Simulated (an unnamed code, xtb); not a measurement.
# C3H7GaO2: which of two structures lies lower

We compare a, `[CH3][Ga]([OH])[CH2]C=O`, a singlet, with b, a singlet given by its coordinates. Both are isolated molecules in the gas phase, relaxed with B3LYP-D3(BJ)/def2-SVP; the shapes shown needn't be the lowest conformers.

a (Å):

```xyz
13

C     1.0421    1.1229   -1.2228
C    -0.5745   -1.4942    0.5904
C    -1.5320   -0.5361    1.2086
Ga    0.9127   -0.1603    0.2583
O     2.3538   -0.2281    1.3382
O    -1.1475    0.5670    1.5666
H     1.6551    0.6974   -2.0337
H     0.0535    1.3801   -1.6311
H     1.5347    2.0408   -0.8688
H     2.3068   -0.8617    2.0640
H    -1.0208   -2.0573   -0.2451
H    -0.2764   -2.2369    1.3537
H    -2.6074   -0.8100    1.3421
```

b (Å):

```xyz
13

C    -1.4430   -0.6665   -1.9410
C    -2.3117   -1.1345   -1.0317
C    -0.1514    0.3845    1.2799
Ga   -0.1210    1.3690   -0.4419
O    -0.7793    0.5005   -1.9063
O     0.8675    0.9454    2.0902
H    -1.2269   -1.2508   -2.8475
H    -2.7947   -2.1009   -1.1846
H    -2.5808   -0.5645   -0.1374
H     0.4287    2.7742   -0.8298
H    -0.0031   -0.6932    1.0662
H    -1.1607    0.4768    1.7322
H     0.8796    0.4873    2.9409
```

Close contacts (Å): C1–C2 1.34, C1–O5 1.34, C3–Ga4 1.98, C3–O6 1.42, Ga4–O5 1.83, C1–H7 1.10, C2–H8 1.09, C2–H9 1.09, C3–H11 1.11, C3–H12 1.11, Ga4–H10 1.56, O6–H13 0.97.

Problem. Which of the two would you expect CCSD(T)/def2-SVP + ΔMP2/def2-TZVPP electronic energies to favour?

Solution. Structure a; the calculation gives E(b) − E(a) = +1.698 eV.

The same difference at several levels:

| level | geometry | E(b) − E(a) (eV) | departure from the last row (eV) | job, with rough time for the two |
| --- | --- | --- | --- | --- |
| B3LYP-D3(BJ)/def2-SVP | B3LYP-D3(BJ)/def2-SVP | +1.496 | −0.202 | optimisation, 9.4 min |
| HF/def2-SVP | B3LYP-D3(BJ)/def2-SVP | +1.529 | −0.168 | part of the CCSD(T) run |
| MP2/def2-SVP | B3LYP-D3(BJ)/def2-SVP | +1.837 | +0.139 | part of the CCSD(T) run |
| CCSD(T)/def2-SVP | B3LYP-D3(BJ)/def2-SVP | +1.702 | +0.004 | single point |
| CCSD(T)/def2-SVP + ΔMP2/def2-TZVPP | B3LYP-D3(BJ)/def2-SVP | +1.698 |  | single point, 3.3 min |

The levels shown agree on the order. The largest departure from CCSD(T)/def2-SVP + ΔMP2/def2-TZVPP is that of B3LYP-D3(BJ)/def2-SVP, 0.202 eV. Levels run at GFN2-xTB geometries aren't shown. The last row adds to CCSD(T) the change of the MP2 difference between the two basis sets, here −0.004 eV.

With thermal terms from frequencies at re-optimised GFN2-xTB minima (ideal gas, soft modes damped towards free rotors, one conformer each, 298.15 K, 1 atm): the zero-point term adds −0.008 eV; ΔH is +1.677 and ΔG +1.686 eV.

The correlated steps freeze 14 core orbitals; the filled d shell of Ga is correlated, in a basis made for valence electrons. Codes used: unnamed code, xtb 6.7.1; the last row on 2 threads of Intel(R) Xeon(R) Processor @ 2.50GHz (Skylake/Cascade Lake) on a shared host.

Wall-clock times with 13 atoms in the input: unnamed code (9 runs), 1.1 s to 5.6 min each. They ran on 2 threads of Intel Xeon at 2.5 GHz (Skylake/Cascade Lake). Each time covers all that its run computed. The machines were shared, so the times are rough. The unnamed code was a development build.
